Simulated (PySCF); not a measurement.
Sn (SMILES [Sn-]), charge -1, quartet (all electrons, no relativity); PySCF with WB97X/3-21G.

A correct input:

PySCF was given this input:
```python
from pyscf import gto, scf, dft

mol = gto.Mole()
mol.atom = '''
    Sn    0.000000    0.000000    0.000000
'''
mol.basis = '3-21g'
mol.charge = -1
mol.spin = 3
mol.verbose = 4
mol.build()

mf = dft.UKS(mol)
mf.xc = 'wb97x'
mf.kernel()
mf.analyze()
```

It converges to -5998.86765 Eh.

Edit:
```diff
 mol.charge = -1
-mol.spin = 3
 mol.build()
```

Problem. What does the program do after this edit?

Solution. spin was left out for an open shell. The program stops before any SCF cycle: `RuntimeError: Electron number 51 and spin 0 are not consistent`.

Edit:
```diff
 mol.charge = -1
-mol.spin = 3
+mol.spin = 4
 mol.build()
```

Problem. What happens when this is run?

Solution. spin was given the multiplicity 2S+1, but PySCF reads 2S. The program stops before any SCF cycle: `RuntimeError: Electron number 51 and spin 4 are not consistent`.

Edit:
```diff
 '''
-mol.basis = '3-21g'
+mol.basis = '6-311g**'
 mol.charge = -1
```

Problem. What does the program do after this edit?

Solution. 6-311G** has no functions for one of the elements. The program stops before any SCF cycle: `pyscf.lib.exceptions.BasisNotFoundError: Basis set not found for Sn in 6-311g**`.
